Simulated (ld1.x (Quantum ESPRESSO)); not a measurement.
# Building the TM potential for astatine (PBE, scalar-relativistic).

* Element: At (Z = 85)
* Generator: ld1.x (Quantum ESPRESSO) 7.5
* Type: norm-conserving Troullier–Martins (Kleinman–Bylander form)
* Functional: PBE
* Relativity: scalar-relativistic
* Frozen core: [Xe] 4f14
* Valence charge: 17
* Reference configuration: 5d10 6s2 6p5
* Partial waves: 6s (bound): rc 1.30 bohr; 5d (bound): rc 1.90 bohr; 6p (bound): rc 1.65 bohr
* Local potential: the p channel
* Core correction: a·sin(br)/r model core inside 1.30 bohr

Poles of the logarithmic derivatives, all-electron (AE) and pseudo (PS). s: poles at 1.7 (AE) and 1.9 (PS) Ry. p: poles at 4.6 (AE) and 2.2 (PS) Ry. d: poles at -2.5 (AE) and -2.5 (PS) Ry. Test radius 2.04 bohr.

- Cutoffs needed: 140 Ry and 230 Ry (the cutoffs (Ry, on a coarse ladder) from which the occupation-weighted sum of valence levels, in a spherical-Bessel basis at the reference potential, stays within 10 and 1 mRy of its value at 400 Ry)
- Ghost test: ghost state, extra bound levels that the all-electron valence spectrum of the same l lacks: s at -287.3 eV; a true bound ghost makes a file unfit for plane-wave use (spherical-Bessel basis up to 400 Ry, 20 bohr box)
- Largest excitation error: -49 meV (all-electron minus pseudo) for 5d9 6s2 6p6, out of 7 test configurations

Cost: the run behind this took 1.6 s of wall time on one thread (processor not recorded).
